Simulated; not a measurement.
## CH3BClFO (SMILES COB(F)Cl): the energy to break a bond

The species is CH3BClFO (8 atoms), meant as a singlet with charge 0. SMILES: `COB(F)Cl`. Geometry: optimised at B3LYP/def2-SVP. This is one conformer, not always the lowest.

```xyz
8

C     0.6661   -0.4195    0.8075
O    -0.1212   -0.6391   -0.3486
B    -0.7908    0.2684   -1.0619
F    -1.4706   -0.1377   -2.1217
Cl   -0.8253    2.0038   -0.6699
H     1.7127   -0.6776    0.5832
H     0.3069   -1.0817    1.6098
H     0.6143    0.6263    1.1457
```

Wanted: the dissociation energy of the H6–C1 bond into doublet H and doublet CH2BClFO (shapes relaxed at B3LYP/def2-SVP, no zero-point term). 1 Eh = 2625.50 kJ/mol = 27.2114 eV. Totals in Eh; open shells run unrestricted unless said.

```tsv
level	program	CH3BClFO	doublet H	doublet CH2BClFO
HF/def2-SVP	unnamed code	-697.926339	-0.499278	-697.295546
r2SCAN/def2-SVP	unnamed code	-699.701650	-0.499209	-699.042489
wB97M-V/def2-SVP	unnamed code	-699.752662	-0.491712	-699.091298
```

Q: Work out the dissociation energy at each level.

A: 
1. HF/def2-SVP: (-0.499278) + (-697.295546) − (-697.926339) = 0.131515 Eh = 345.3 kJ/mol = 3.58 eV.
2. r2SCAN/def2-SVP: (-0.499209) + (-699.042489) − (-699.701650) = 0.159952 Eh = 420.0 kJ/mol = 4.35 eV.
3. wB97M-V/def2-SVP: (-0.491712) + (-699.091298) − (-699.752662) = 0.169652 Eh = 445.4 kJ/mol = 4.62 eV.

The levels span 345 to 445 kJ/mol; no measured value is set beside them. Hartree–Fock lacks the correlation of the electrons that are unpaired, so it comes out low. A bond enthalpy at 298 K also holds the loss of zero-point energy and thermal terms.

Time and hardware: 9 timed runs behind this took 0.04 to 6.3 s of wall time each (median 0.67 s), on one thread of AMD EPYC 9R45 (Zen 5). Launch command of the longest: `dft run run.yaml --threads 1 --pin off --max-ram 3480MiB --events-out events.jsonl --progress --plain --runs-dir runs`. The hosts were shared, so the times are rough. The program was a development build.
